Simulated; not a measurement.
Species: Ra39+. Configuration: [Kr] 4d10 4f3.

Method: non-relativistic Kohn-Sham, PBE, spin-polarised, spherical densities, point nucleus; open shells are filled with parallel spins first (spin-orbit coupling, left out, can overturn this in heavy ions); relativity is left out, which matters for an element this heavy; computed with a radial shooting solver on a logarithmic mesh with Libxc functionals.

Energy parts (hartree):
part                       energy
total                 -22217.1183
kinetic                22214.1712
electron-nucleus      -49770.3772
Hartree                 5680.1112
exchange-correlation    -341.0235

Orbitals (lengths in bohr, moments of r in powers of bohr; <r^-3> diverges for s and p1/2; r(max) is where P^2 peaks):
| orbital | occ. | eigenvalue (hartree) | <r^-3> | r(max) |
|---|---|---|---|---|
| 1s up | 1 | -3422.346 | - | 0.01141 |
| 1s down | 1 | -3422.347 | - | 0.01141 |
| 2s up | 1 | -634.9876 | - | 0.06183 |
| 2s down | 1 | -634.9743 | - | 0.06183 |
| 2p up | 3 | -615.2124 | 24470 | 0.04788 |
| 2p down | 3 | -615.2048 | 24470 | 0.04788 |
| 3s up | 1 | -199.4382 | - | 0.1672 |
| 3s down | 1 | -199.2051 | - | 0.1671 |
| 3p up | 3 | -190.0234 | 5557 | 0.1568 |
| 3p down | 3 | -189.8138 | 5566 | 0.1567 |
| 3d up | 5 | -172.5112 | 1001 | 0.1225 |
| 3d down | 5 | -172.3641 | 1003 | 0.1225 |
| 4s up | 1 | -85.22171 | - | 0.3546 |
| 4s down | 1 | -85.01529 | - | 0.3548 |
| 4p up | 3 | -80.92986 | 1653 | 0.3502 |
| 4p down | 3 | -80.72005 | 1645 | 0.3504 |
| 4d up | 5 | -73.11177 | 283.0 | 0.3345 |
| 4d down | 5 | -72.88732 | 281.5 | 0.3348 |
| 4f up | 3 | -62.99136 | 76.34 | 0.2761 |
| 4f down | 0 | -62.71605 | 76.13 | 0.2765 |

The highest occupied level is 4f up at -1714.1 eV. The electron density at the nucleus is 4.91e+05 e/bohr^3.

Run time: the calculation behind this took 0.16 s on one thread (processor not recorded).
